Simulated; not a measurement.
Results of a calculation; reference values are marked as such.
Q: At III, 83 electrons, occupied as [Hg] 6p2 7d1 (not the ground configuration). Level of theory: Dirac Kohn-Sham, PBE, spin-unpolarised, spherical densities, finite nucleus; open shells fill j = l - 1/2 first; Fermi nuclear charge, rms radius 5.5391 fm (a radial shooting solver on a logarithmic mesh with Libxc functionals). Some entries of the table are withheld. Estimate them.

orbital,occ.,eigenvalue (hartree),<r> (bohr),r(max) (bohr)
1s1/2,2,(1),0.01529,0.009301
2s1/2,2,-637.7466,0.06359,0.05456
2p1/2,2,-613.6648,0.05196,(2)
2p3/2,4,-518.1273,0.06126,(3)
3s1/2,2,-156.2674,0.1653,0.1536
3p1/2,2,-145.2829,0.1559,0.1428
3p3/2,4,-123.7464,0.1728,0.1590
3d3/2,4,-105.7431,(4),0.1231
3d5/2,6,-101.2137,(5),0.1275
4s1/2,2,-37.49260,0.3632,0.3440
4p1/2,2,-32.65807,0.3632,0.3409
4p3/2,4,-27.27982,0.3983,0.3733
4d3/2,4,-19.41425,0.4000,0.3632
4d5/2,6,-18.41112,0.4110,0.3729
4f5/2,6,-8.16252,0.4149,0.3254
4f7/2,8,-7.92382,0.4208,0.3298
5s1/2,2,-7.72710,0.7895,0.7373
5p1/2,2,-5.99791,0.8346,0.7676
5p3/2,4,-4.90197,0.9200,0.8420
5d3/2,4,-2.43535,1.096,0.9494
5d5/2,6,-2.29028,1.132,0.9771
6s1/2,2,-1.54470,1.861,1.684
6p1/2,2,-1.11775,2.124,1.891
6p3/2,0,-0.96724,2.347,2.095
7d3/2,1,(6),(7),(8)
7d5/2,0,(9),(10),(11)

A: 
(1) 1s1/2 eigenvalue (hartree): -3516.769
(2) 2p1/2 r(max) (bohr): 0.03964
(3) 2p3/2 r(max) (bohr): 0.04771
(4) 3d3/2 <r> (bohr): 0.1498
(5) 3d5/2 <r> (bohr): 0.1548
(6) 7d3/2 eigenvalue (hartree): -0.24292
(7) 7d3/2 <r> (bohr): 7.148
(8) 7d3/2 r(max) (bohr): 7.089
(9) 7d5/2 eigenvalue (hartree): -0.23918
(10) 7d5/2 <r> (bohr): 7.226
(11) 7d5/2 r(max) (bohr): 7.194

The run behind this needed 0.17 s (wall time) on one thread (processor not recorded).
